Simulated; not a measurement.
Question: U2+, 90 electrons, occupied as [Rn] 5f1 7s1 7p2 (not the ground configuration). Calculated with a radial shooting solver on a logarithmic mesh with Libxc functionals: scalar-relativistic Kohn-Sham, r2SCAN, spin-polarised, spherical densities, finite nucleus; open shells are filled with parallel spins first (spin-orbit coupling, left out, can overturn this in heavy ions); meta-GGA in the generalised Kohn-Sham scheme; Fermi nuclear charge, rms radius 5.8571 fm. Some entries of the table are withheld. Estimate them.

orbital  occ.  eigenvalue (hartree)  <r> (bohr)  r(max) (bohr)
1s up       1             -4265.930     0.01366       0.008129
1s down     1             -4265.928     0.01366       0.008129
2s up       1             -799.9637     0.05732        0.04830
2s down     1             -799.9633     0.05732        0.04830
2p up       3             -665.1492     0.05340        0.04127
2p down     3             -665.1484     0.05340        0.04127
3s up       1             -203.4306      0.1478         0.1366
3s down     1             -203.4244      0.1478         0.1366
3p up       3             -165.8637      0.1520         0.1394
3p down     3             -165.8572      0.1520         0.1394
3d up       5             -133.0896      0.1384         0.1141
3d down     5             -133.0844      0.1384         0.1141
4s up       1             -53.03959      0.3201         0.3044
4s down     1             -53.03510      0.3202         0.3044
4p up       3             -40.71993      0.3445         0.3251
4p down     3             -40.71623      0.3445         0.3251
4d up       5             -28.22492      0.3578         0.3283
4d down     5             -28.22060      0.3578         0.3283
4f up       7             -15.00618      0.3546         0.2861
4f down     7             -14.99938      0.3546         0.2861
5s up       1             -12.73125      0.6683         0.6341
5s down     1             -12.71099      0.6678         0.6339
5p up       3              -8.92489      0.7503         0.7030
5p down     3              -8.89795      0.7494         0.7026
5d up       5              -4.85025      0.8770         0.7936
5d down     5              -4.81396      0.8755         0.7927
6s up       1              -2.80272       1.428            (1)
6s down     1              -2.76654       1.438            (2)
6p up       3              -1.79649       1.702          1.556
6p down     3              -1.77194       1.702          1.563
5f up       1              -1.14134       1.285          1.025
5f down     0              -1.09441       1.279          1.021
7s up       1              -0.76782       3.227          3.007
7s down     0              -0.62683       3.181          2.924
7p up       2              -0.53819       3.836          3.608

Answer: 
(1) 6s up r(max) (bohr): 1.332
(2) 6s down r(max) (bohr): 1.336

Cost: the calculation behind this took 0.27 s of wall time on one thread (processor not recorded).
